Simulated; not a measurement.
`CO[SiH](F)CC[SiH2]F` + H₂Se → `CO[SiH](F)[SeH]` + `CC[SiH2]F`  (ligand exchange at the Si–C bond)

Gas-phase electronic energies from the program, PBE0-D4/def2-TZVP geometries. CCSD(T)/CBS is the MP2 limit (def2-TZVPP, def2-QZVPP) plus CCSD(T) − MP2 in def2-TZVPP, frozen cores. This one scheme is used for every species. Functionals use def2-TZVPP. For Se outer-core shells are correlated without core-valence functions, which leaves a few kJ/mol of doubt a bond. Scalar relativity is left out up to krypton. One conformer a species, not always the lowest.

```
             level  ΔE (kJ/mol)  difference from CCSD(T)/CBS
       LDA (SPW92)        -60.1                          5.1
           BLYP-D4        -58.0                          7.2
           PBE0-D4        -63.8                          1.4
        r2SCANh-D4        -65.4                         -0.2
              PBE0        -69.4                         -4.2
           r2SCANh        -68.0                         -2.8
           r2SCAN0        -68.3                         -3.1
             BHLYP        -66.7                         -1.5
         CAM-B3LYP        -62.5                          2.7
           LC-ωPBE        -63.9                          1.3
RPA@PBE/def2-TZVPP        -55.5                          9.7
      MP2/def2-SVP        -52.7                         12.5
     CCSD/def2-SVP        -48.3                         16.9
  CCSD(T)/def2-SVP        -47.6                         17.6
     HF/def2-QZVPP        -69.9                         -4.7
    MP2/def2-QZVPP        -68.6                         -3.4
       CCSD(T)/CBS        -65.2                            0
```

Largest T1 diagnostic among the species: 0.011.

The D4 term adds +8.6 kJ/mol with B3LYP and +5.6 kJ/mol with PBE0; it sums over pairs of atoms, weighted by their polarisabilities, and B3LYP, whose exchange is more repulsive, gets the larger term. At CCSD(T), def2-SVP lies +17.6 kJ/mol from the extrapolated value and def2-TZVPP +5.3 kJ/mol.

B3LYP here is the variant with VWN-RPA as its local correlation; programs differ in this.

CCSD(T)/CBS has its own doubt, a few kJ/mol and more with outer-core shells, so smaller differences from it don't rank the levels.

Wall-clock times of runs on species here (3 to 18 atoms): BLYP-D4/def2-TZVPP single point (4 runs), 0.5 to 15 s each on 2 to 4 threads, plus one NVIDIA H100 GPU for one of the runs; r2SCANh-D4/def2-TZVPP single point (4 runs), 1.2 to 20 s each on 2 to 4 threads, plus one NVIDIA H100 GPU for one of the runs; CCSD(T)/def2-TZVPP single point (4 runs), 1.4 s to 2.3 min each on 2 to 4 threads, plus one NVIDIA H100 GPU for 2 of the runs; PBE0-D4/def2-TZVP vibrational analysis (3 runs), 4.5 s to 2 min each on 2 to 4 threads, plus one NVIDIA H100 GPU for one of the runs. They ran on AMD EPYC 7R13 or Intel Xeon Platinum 8488C (where recorded). Some hosts and some GPUs were shared, so the times are rough. The program was a development build.
